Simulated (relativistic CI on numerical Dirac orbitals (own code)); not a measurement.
**Crystal-field levels of Cm4+, 5f6**

Calculated by Dirac-Coulomb-Breit CI, separate exchange-only KLI orbitals for each configuration, a model potential for QED, one configuration in a parametric crystal field, unscaled Slater integrals (own radial code). With so little scaling, terms lie 10 to 35 % too far apart, which can change the order of excited levels.

Field parameters in Wybourne normalisation; cubic f-shell fields have B⁴₄ = √(5/14) B⁴₀ and B⁶₄ = −√(7/2) B⁶₀. The field is a parameter set, without covalency.

S and J are read from ⟨S²⟩ = S(S + 1) and ⟨J²⟩ = J(J + 1) of each level; they are not fictitious spins.

D3h, B20 = 3570, B40 = -2550, B60 = 840, B66 = 2730 cm⁻¹, the lowest 10 levels:

| E (cm⁻¹) | Degeneracy | S | J |
| --- | --- | --- | --- |
| 0.0 | 1 | 2.53 | 0.14 |
| 2426 | 2 | 2.73 | 1.03 |
| 3211 | 1 | 2.72 | 1.13 |
| 5278 | 2 | 2.84 | 2.03 |
| 5530 | 2 | 2.84 | 2.07 |
| 6172 | 1 | 2.83 | 2.08 |
| 7891 | 1 | 2.89 | 3.02 |
| 8046 | 1 | 2.89 | 3.07 |
| 8216 | 2 | 2.89 | 3.08 |
| 8332 | 2 | 2.89 | 3.07 |

Oh, B40 = 4720, B60 = 1440 cm⁻¹, the lowest 10 levels:

```json
{"E (cm⁻¹)": "0.0", "Degeneracy": "1", "Irrep": "A1", "S": "2.53", "J": "0.20"}
{"E (cm⁻¹)": "2658", "Degeneracy": "3", "Irrep": "T1", "S": "2.73", "J": "1.11"}
{"E (cm⁻¹)": "5112", "Degeneracy": "2", "Irrep": "E", "S": "2.84", "J": "2.08"}
{"E (cm⁻¹)": "5722", "Degeneracy": "3", "Irrep": "T2", "S": "2.84", "J": "2.13"}
{"E (cm⁻¹)": "8081", "Degeneracy": "1", "Irrep": "A2", "S": "2.89", "J": "3.11"}
{"E (cm⁻¹)": "8150", "Degeneracy": "3", "Irrep": "T2", "S": "2.88", "J": "3.04"}
{"E (cm⁻¹)": "8387", "Degeneracy": "3", "Irrep": "T1", "S": "2.89", "J": "3.09"}
{"E (cm⁻¹)": "10133", "Degeneracy": "3", "Irrep": "T2", "S": "2.89", "J": "4.01"}
{"E (cm⁻¹)": "10759", "Degeneracy": "1", "Irrep": "A1", "S": "2.88", "J": "4.01"}
{"E (cm⁻¹)": "10885", "Degeneracy": "3", "Irrep": "T1", "S": "2.89", "J": "4.10"}
```

The next free-ion level lies 2679 cm⁻¹ above the lowest; the ground level cannot split, and the field only mixes in higher J.

Levels of this model without a field, named by their leading LS term: ⁷F0 0, ⁷F1 2679, ⁷F2 5548, ⁷F3 8215, ⁷F4 10623, ⁷F5 12721, ⁷F6 14318, ⁷F0 15738 cm⁻¹.
